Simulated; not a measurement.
Total energies of Si₄C₃ (the lowest singlet isomer of a short search) from the program at PBE-D4/def2-TZVPD, gas phase (1 Eh = 27.2114 eV = 2625.5 kJ/mol). The reference geometry is relaxed at r2SCAN-D4/def2-SVP.

Cartesian coordinates in Å:
```
Si 0.916 -0.848 -2.340
Si 0.152 -1.604 -0.392
Si 0.399 0.924 -1.016
Si -0.176 2.650 0.454
C -0.513 -1.673 1.308
C -0.317 0.922 0.813
C -0.460 -0.370 1.174
```

| state | geometry | energy (Eh) |
| --- | --- | --- |
| charge 0 singlet | reference | -1271.49718 |
| charge -1 doublet | reference | -1271.54599 |
| free Si atom (triplet) | – | -289.22297 |
| free C atom (triplet) | – | -37.79605 |

Q: Work out the vertical electron affinity, to the doublet.

A: E(charge 0 singlet) − E(charge -1 doublet) = -1271.49718 − (-1271.54599) = 0.04881 Eh = 1.33 eV.

Q: What is the binding energy per atom against free atoms?

A: Atoms: 4 × (-289.22297) + 3 × (-37.79605) = -1270.28003 Eh. Binding: -1270.28003 − (-1271.49718) = 1.21715 Eh = 33.12 eV, or 4.73 eV for each of 7 atoms (no zero-point energy, no counterpoise term).

At PBE-D4/def2-TZVPD the highest occupied level of the charge -1 doublet lies above zero (up to 0.80 eV). By energy differences its removal costs 1.33 eV (vertical, to the charge 0 singlet, at PBE-D4/def2-TZVPD); a positive level beside a positive removal energy at the same level points to self-interaction error. 

The structure comes from a short search, and lower isomers may exist.

Time and hardware: of two timed runs behind this (PBE-D4/def2-TZVPD single point; inputs of 7 atoms), the shorter took 5 s of wall time and the longer 22 s, on 4 threads of Arm Neoverse V1. Launch command: `dft run in.yaml --threads 4 --pin off --events-out ev --progress --plain --max-ram 4787MiB`. The hosts were shared, and the program was a development build.
